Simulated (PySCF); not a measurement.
Isomers C₅H₇NO₂Si:

A. SMILES C=NC1=C[SiH2]OC(=O)C1
B. SMILES C(/[SiH2]C)=C(/C#N)OC=O
C. `C/C=C(/C#N)O[SiH2]C=O`
D. `C=Cc1nocc1O[SiH3]`
E. `C=NC1=CCOC(=O)[SiH2]1`
F. `InChI=1S/C5H7NO2Si/c6-4(5(7)8)2-1-3-9/h6H,2H2,9H3,(H,7,8)/b6-4-`

Spectrum 1. ¹H NMR (300 MHz, computed): δ 8.26 (s, 1H), 7.06 (m, 1H), 6.94 (m, 1H), 5.94 (m, 1H), 5.13 (s, 3H). ¹³C{¹H} NMR (computed): δ 157.4 (C), 147.5 (C), 146.7 (CH), 128.3 (CH), 127.0 (CH2).

Spectrum 2. ¹H NMR (300 MHz, computed): δ 7.37 (d, 1H), 7.00 (d, 1H), 5.64 (t, 1H), 5.01 (m, 2H), 4.46 (s, 2H). ¹³C{¹H} NMR (computed): δ 186.2 (C), 162.7 (C), 148.1 (CH2), 117.8 (CH), 66.8 (CH2).

Spectrum 3. ¹H NMR (300 MHz, computed): δ 12.37 (t, 1H), 6.23 (q, 1H), 4.84 (d, 2H), 2.23 (d, 3H). ¹³C{¹H} NMR (computed): δ 247.2 (CH), 137.7 (CH), 130.5 (C), 120.3 (C), 15.0 (CH3).

Spectrum 4. ¹H NMR (300 MHz, computed): δ 8.01 (s, 1H), 6.74 (t, 1H), 4.55 (m, 2H), 0.53 (t, 3H). ¹³C{¹H} NMR (computed): δ 159.9 (CH), 138.4 (C), 135.5 (CH), 117.8 (C), -8.6 (CH3).

Spectrum 5. ¹H NMR (300 MHz, computed): δ 12.30 (br s, 1H), 6.34 (br s, 1H), 4.20 (s, 3H), 3.80 (s, 2H). ¹³C{¹H} NMR (computed): δ 169.1 (C), 163.7 (C), 112.6 (C), 84.9 (C), 31.0 (CH2).

Spectrum 6. ¹H NMR (300 MHz, computed): δ 7.64 (d, 1H), 7.08 (d, 1H), 5.47 (m, 2H), 4.50 (t, 1H), 3.27 (s, 2H). ¹³C{¹H} NMR (computed): δ 170.7 (C), 168.8 (C), 151.4 (CH2), 94.1 (CH), 43.8 (CH2).

[PySCF: GFN2-xTB geometry; PBE0/pcSseg-1 with gauge-including orbitals; single conformer; non-relativistic Hamiltonian; one averaged value for each set of equivalent atoms; gas phase]

Chemical shifts δ = σref − σ; ¹H, ¹³C against TMS, all at this level. Where no couplings were computed, multiplicities follow the n + 1 count of equivalent neighbours, and m marks all less simple cases (inequivalent or close neighbours, rings, F or P nearby). Acid and N–H amide carbonyl carbons lie up to 10 ppm further downfield in solution (hydrogen bonding). Shifts are as computed. Against solution values, carbons near 30 ppm lie about +3 ppm off and those near 130 ppm about +5 ppm. Of 1309 compounds with measured shifts, 239 miss one by over three times the rms of a fit or turn the order of signals round; such compounds aren't used in these exercises. OH and NH positions are gas-phase values without hydrogen bonding to other molecules.

Q: Which spectrum belongs to which compound?

A: 1–D, 2–E, 3–C, 4–B, 5–F, 6–A.

- Spectrum 1 (D): 5 ¹³C signals; δC 147.5 is an aromatic carbon bearing oxygen; δC 128.3 is an alkene CH.
- Spectrum 2 (E): 5 ¹³C signals; δC 162.7 is a fully substituted alkene carbon; δC 117.8 is an alkene CH.
- Spectrum 3 (C): 5 ¹³C signals; δC 130.5 is an alkene carbon bearing oxygen; δC 120.3 is a nitrile carbon.
- Spectrum 4 (B): 5 ¹³C signals; δC 159.9 is an ester carbonyl carbon; δC 138.4 is an alkene carbon bearing oxygen.
- Spectrum 5 (F): 5 ¹³C signals; δC 163.7 is a carboxylic acid carbon; δC 84.9 is an alkyne carbon.
- Spectrum 6 (A): 5 ¹³C signals; δC 43.8 is an sp3 CH2 α to a carbonyl; δH 4.50 is the hydrogen on an alkene CH.

Run times: 6 timed runs behind this (PBE0/pcSseg-1 NMR shielding; inputs of 16 atoms) took 30 to 62 s of wall time each (median 50 s), on one thread of various Arm Neoverse processors. The hosts were shared, so the times are rough.
